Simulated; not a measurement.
Li2+, configuration 1s0.75 2s0.25 (fractional occupations, a model configuration). Calculated with a radial shooting solver on a logarithmic mesh with Libxc functionals: scalar-relativistic Kohn-Sham, AM05, spin-polarised, spherical densities, point nucleus; open shells are filled with parallel spins first.

Radial electron density D(r) = 4 pi r^2 rho(r):

```
   r/bohr * D(r) (the largest magnitude, 1.25, reaches the edge; | marks zero)
  0.02713 | *
  0.02986 |  *
  0.03314 |  *
  0.03648 |   *
  0.04015 |    *
   0.0442 |     *
  0.04865 |      *
  0.05355 |       *
  0.05895 |        *
  0.06489 |          *
  0.07142 |           *
  0.07862 |             *
  0.08654 |                *
  0.09526 |                  *
   0.1057 |                     *
   0.1164 |                        *
   0.1281 |                           *
    0.141 |                               *
   0.1552 |                                  *
   0.1708 |                                      *
    0.188 |                                         *
    0.207 |                                             *
   0.2278 |                                                *
   0.2508 |                                                   *
   0.2761 |                                                     *
   0.3039 |                                                      *
   0.3345 |                                                      *
   0.3712 |                                                     *
   0.4086 |                                                   *
   0.4497 |                                                *
    0.495 |                                            *
   0.5449 |                                       *
   0.5998 |                                  *
   0.6603 |                            *
   0.7268 |                       *
      0.8 |                  *
   0.8806 |             *
   0.9694 |          *
    1.067 |       *
    1.175 |      *
    1.303 |     *
    1.435 |     *
    1.579 |     *
    1.738 |     *
    1.913 |     *
    2.106 |     *
    2.318 |    *
    2.552 |   *
    2.809 |  *
    3.092 | *
    3.404 | *
    3.747 |*
    4.157 *
    4.576 *
    5.037 *
    5.545 *
    6.104 *
```

D(r) has 2 maxima, at r = 0.327, 1.79 bohr, and minima at 1.46 bohr, inside which lie 0.79 electrons.

Timing: the run behind this took 0.05 s of wall time on one thread of Arm Neoverse V2. The host was shared with other jobs, which can slow a run.
